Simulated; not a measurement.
Species: the actinium ion Ac4+. Configuration: [Hg] 6p4.75 7p0.25 (fractional occupations, a model configuration). All-electron calculation, scalar-relativistic Kohn-Sham, PBE, spin-polarised, spherical densities, finite nucleus; open shells are filled with parallel spins first (spin-orbit coupling, left out, can overturn this in heavy ions); Fermi nuclear charge, rms radius 5.6697 fm. Program: a radial shooting solver on a logarithmic mesh with Libxc functionals.

Local quantities along the radius. ELF = 1/(1 + alpha^2) is the electron localisation function; alpha = (tau - tau_W)/tau_unif compares the Pauli kinetic energy density with that of the uniform gas (summed over spins). tau is taken from the large components.

r (bohr)	ELF	alpha
0.0009043	1.000	0.02072
0.001245	0.999	0.02361
0.001701	0.999	0.02799
0.002343	0.999	0.03528
0.003201	0.998	0.04750
0.004408	0.995	0.07090
0.006022	0.986	0.1179
0.008293	0.950	0.2291
0.01133	0.803	0.4960
0.0156	0.471	1.059
0.02132	0.337	1.402
0.02935	0.538	0.9262
0.0401	0.736	0.5986
0.05523	0.631	0.7645
0.07545	0.356	1.345
0.1039	0.554	0.8967
0.1419	0.696	0.6602
0.1955	0.333	1.414
0.267	0.534	0.9348
0.3678	0.702	0.6518
0.5024	0.360	1.334
0.6919	0.535	0.9319
0.9452	0.603	0.8122
1.302	0.367	1.313
1.778	0.644	0.7427
2.449	0.544	0.9161
3.346	0.032	5.501
4.607	0.050	4.369
6.294	0.017	7.717
8.668	0.000	80.52

On this mesh the ELF has minima near r = 0.021, 0.075, 0.23, 0.59, 1.3 bohr, which separate the shells, and maxima near 0.040 (0.74), 0.14 (0.70), 0.37 (0.70), 0.81 (0.66), 2.1 (0.70).

The run behind this took 0.31 s on one thread (processor not recorded).
